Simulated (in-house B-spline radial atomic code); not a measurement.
Checks on a self-consistent run for Ra8+, [Xe] 4f14 (5d3/2)4 (5d5/2)5 6s2 (10g9/2)1. Method: Dirac-Hartree-Fock, average of the jj configuration, Fermi nucleus of rms radius 5.7211 fm. Calculated with a B-spline radial code for spherical atoms.

| orbital | q | ε (Eh) | <1/r> | <r²> | small-component weight |
| --- | --- | --- | --- | --- | --- |
| 1s1/2 | 2 | -3850.21131 | 113.392 | 0.000296345 | 0.11483 |
| 2s1/2 | 2 | -717.08508 | 28.4182 | 0.00439525 | 0.026853 |
| 2p1/2 | 2 | -689.53931 | 28.3279 | 0.00306413 | 0.026935 |
| 2p3/2 | 4 | -576.36833 | 21.6363 | 0.00423173 | 0.023178 |
| 3s1/2 | 2 | -184.08327 | 10.3952 | 0.0283647 | 0.0091707 |
| 3p1/2 | 2 | -171.63338 | 10.2905 | 0.0256599 | 0.009107 |
| 3p3/2 | 4 | -145.58037 | 8.53604 | 0.0318147 | 0.0080222 |
| 3d3/2 | 4 | -125.72287 | 8.41864 | 0.0240935 | 0.0078778 |
| 3d5/2 | 6 | -120.35868 | 8.0477 | 0.0257489 | 0.0075946 |
| 4s1/2 | 2 | -50.04203 | 4.42953 | 0.133119 | 0.0032387 |
| 4p1/2 | 2 | -44.47420 | 4.31758 | 0.133874 | 0.0031389 |
| 4p3/2 | 4 | -37.74697 | 3.73553 | 0.161431 | 0.0027529 |
| 4d3/2 | 4 | -28.77860 | 3.54589 | 0.163291 | 0.0025402 |
| 4d5/2 | 6 | -27.50685 | 3.41333 | 0.172899 | 0.0024316 |
| 4f5/2 | 6 | -15.71189 | 3.11746 | 0.172869 | 0.0020741 |
| 4f7/2 | 8 | -15.39723 | 3.06959 | 0.177518 | 0.0020324 |
| 5s1/2 | 2 | -14.22598 | 1.90998 | 0.599232 | 0.00095849 |
| 5p1/2 | 2 | -12.06489 | 1.79772 | 0.661374 | 0.00087161 |
| 5p3/2 | 4 | -10.51604 | 1.5961 | 0.790584 | 0.00075326 |
| 5d3/2 | 4 | -7.25420 | 1.39251 | 1.00488 | 0.00059752 |
| 5d5/2 | 5 | -7.02329 | 1.34862 | 1.0617 | 0.00057098 |
| 6s1/2 | 2 | -5.11823 | 0.883755 | 2.51864 | 0.00028605 |
| 10g9/2 | 1 | -0.41930 | 0.0996043 | 251.379 | 1.3561e-05 |

Electron-electron repulsion V_ee = 8662.9948 hartree.

Q: What total energy follows from the eigenvalues?

A: The eigenvalues count the repulsion twice, so E = Σqε - V_ee = -16345.003 - 8662.995 = -25007.998 hartree; the run printed -25007.998.

Q: Does the Dirac virial theorem hold?

A: For a point nucleus E = -2c²Σq·w, with w the small-component weight. Here Σq·w = 0.66539 and c = 137.0360, so the ratio E/(-2c²Σq·w) is 1.000696; the finite nucleus accounts for the departure from 1.

Q: What diamagnetic shielding (Lamb formula) and susceptibility (Langevin formula) do the radii give?

A: σ = (α²/3)Σq<1/r> = 722.639/(3·137.036²) = 12827 ppm, and χ = -0.79199×10⁻⁶·Σq<r²> = -219.6×10⁻⁶ cm³/mol with Σq<r²> = 277.27 bohr². Both are non-relativistic formulas without the paramagnetism of open shells; for so heavy an element the full relativistic shielding is larger by tens of per cent and can be twice as large.

Timing: the calculation behind this took 1.8 s (wall time) on one thread (processor not recorded).
